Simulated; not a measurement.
The numbers below are computed, except where a source is named.
Coulomb parameter of the 5d shell of the rhenium ion Re2+ in the model configuration [Xe] 4f14 5d3.5 6s1.5, as a second difference U = [E(n + 0.25) + E(n - 0.25) - 2 E(n)] / (0.25)^2 with all orbitals relaxed. "Bare": the charge of the atom changes with n. "Screened": the 6s shell takes up the change at fixed total charge, which measures U(5d,5d) + U(6s,6s) - 2 U(5d,6s). Level of theory: Dirac Kohn-Sham, PBE, spin-unpolarised, spherical densities, finite nucleus; open shells are shared between the two j in proportion to 2j + 1; Fermi nuclear charge, rms radius 5.3698 fm (a radial shooting solver on a logarithmic mesh with Libxc functionals). Estimate both.

Answer. U(bare) = 11.514 eV, U(screened by 6s) = 1.030 eV.

Run times: 5 timed runs behind this took 0.17 to 0.2 s of wall time each (median 0.19 s), on one thread (processor not recorded).
